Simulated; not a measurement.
Results at the PBE0-D4/def2-TZVP geometry: HOMO–LUMO gap (ωB97M-V/def2-TZVPP) 9.72 eV; LUMO energy (PBE/def2-TZVPP) -0.99 eV; LUMO energy (B3LYP/def2-TZVPP) -0.56 eV.

Each molecule was computed in one conformer, which needn't be the lowest.

Problem. Which molecule gave them?
A. `C[NH+](C)[InH3-]`
B. `[BH3-][NH+](C)C`
C. `[CH3][InH-]([CH3])[NH3+]`
D. `C[BH-](C)[PH3+]`

Solution. C. The others give `C[NH+](C)[InH3-]`: 10.58, -0.90, -0.42; `[BH3-][NH+](C)C`: 11.94, -0.38, 0.13; `C[BH-](C)[PH3+]`: 11.97, -0.54, 0.07.

B3LYP here is the variant with VWN-RPA as its local correlation; programs differ in this.

Wall-clock times of runs on species here: PBE0-D4/def2-TZVP vibrational analysis (4 runs), 2.5 to 9.4 min each. They ran on 2 to 4 threads of Arm Neoverse V1 (where recorded). Some shared hosts; development build.
